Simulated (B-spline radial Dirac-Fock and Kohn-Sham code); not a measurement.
# Compton profile of At²⁶⁺

System: the At²⁶⁺ ion, [Kr] 4d10 4f13.

Model: the impulse approximation on Dirac-Fock densities. Program: a radial B-spline solver. pz is in atomic units of momentum; subshell profiles are per electron, for a selection of subshells; open shells are spread over both j values by their weights.

```tsv
pz	J total	J 1s1/2	J 2p1/2	J 3p3/2	J 4f7/2
0	2.936	0.00838	0.0145	0.0418	0.0526
0.57	2.928	0.00838	0.0145	0.0418	0.0526
0.76	2.921	0.00838	0.0145	0.0418	0.0526
1	2.910	0.00837	0.0145	0.0418	0.0526
1.4	2.883	0.00837	0.0145	0.0418	0.0526
1.8	2.847	0.00837	0.0145	0.0417	0.0526
2.4	2.774	0.00836	0.0145	0.0416	0.0525
3.3	2.617	0.00835	0.0145	0.0412	0.0522
4.4	2.352	0.00832	0.0145	0.0400	0.0505
5.8	1.939	0.00828	0.0144	0.0372	0.0450
7.8	1.376	0.00821	0.0143	0.0308	0.0325
10	0.9440	0.00810	0.0142	0.0222	0.0194
14	0.5330	0.00785	0.0135	0.00920	0.00627
19	0.2960	0.00744	0.0120	0.00271	0.00143
25	0.1622	0.00685	0.00962	0.00177	0.000260
```

J(0) = 2.936. The 4d5/2 subshell gives the largest part, 14 %.

Mean momentum ⟨p⟩ by subshell (a.u.): 1s1/2 96.3, 2s1/2 34.3, 2p1/2 44.9, 2p3/2 37.7, 3s1/2 17.2, 3p1/2 20.5, 3p3/2 18.4, 3d3/2 22.1, 3d5/2 21.4, 4s1/2 9.17, 4p1/2 10.3, 4p3/2 9.49, 4d3/2 10.7, 4d5/2 10.4, 4f5/2 11.3, 4f7/2 11.2.

Values without a named source are computed, but for edge energies of neutral atoms, which are taken from tables.
